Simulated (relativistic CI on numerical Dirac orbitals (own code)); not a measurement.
Hyperfine structure of Pa⁸⁴⁺, mass number 231

Computed by Dirac-Coulomb-Breit CI, separate exchange-only KLI orbitals for each configuration, a model potential for QED, unscaled Slater integrals (own radial code, finite nucleus).

Configuration list (outside the closed core 1s2): 2s²2p³, 2s2p⁴, 2p⁵, 2s²2p²3s, 2s²2p²3p, 2p⁴3s, 2s²2p²3d, 2p⁴3p, 2p⁴3d, 2s2p³3s, 2s2p³3p, 2s2p³3d, 2s²2p²4s, 2s²2p²4p, 2s²2p²4d, 2s²2p²4f. Levels of other configurations are missing.

Nuclear spin I = 3/2, μ = 1.99 μN, Q = -1.72 b (tables of Stone and Pyykkö). The electronic factors are computed for point nuclear moments, without core polarisation or the Bohr-Weisskopf and QED corrections.

```json
{"Level": "2s²2p³ ²D°5/2", "E (eV)": "3759.37", "A (GHz)": "7895", "B (GHz)": "11.3"}
{"Level": "2s²2p³ ²P°1/2", "E (eV)": "3836.03", "A (GHz)": "30580", "B (GHz)": ""}
{"Level": "2s2p⁴ ⁴P5/2", "E (eV)": "4230.78", "A (GHz)": "19930", "B (GHz)": "-422"}
{"Level": "2s2p⁴ ²S1/2", "E (eV)": "4375.78", "A (GHz)": "90840", "B (GHz)": ""}
{"Level": "2s2p⁴ ²P3/2", "E (eV)": "4377.21", "A (GHz)": "-15520", "B (GHz)": "338"}
{"Level": "2s²2p³ ²P°3/2", "E (eV)": "7588.42", "A (GHz)": "2242", "B (GHz)": "5980"}
{"Level": "2s2p⁴ ⁴P3/2", "E (eV)": "8010.76", "A (GHz)": "20180", "B (GHz)": "4580"}
{"Level": "2s2p⁴ ²D5/2", "E (eV)": "8054.64", "A (GHz)": "25650", "B (GHz)": "6310"}
```

Levels with J = 0, under 50 % of one LS term, or S terms without an open s electron are left out. Small factors come from cancelling terms and can be off by tens of per cent or more.

At this charge energies of transitions that change n are usually good to better than 1 %, and those within a shell (Δn = 0) to a few per cent.

Problem. Give the hyperfine levels of 2s²2p³ ²P°1/2 relative to its centre of gravity.

Solution. With K = F(F + 1) − I(I + 1) − J(J + 1), E = AK/2: F = 1: -38220, F = 2: 22930 GHz.

LS names give the leading component of a level, which can be under half, so a name can repeat, a term be missing and a line seem to break the LS rules.

The run behind this took 0.6 s (wall time) on one thread (processor not recorded).
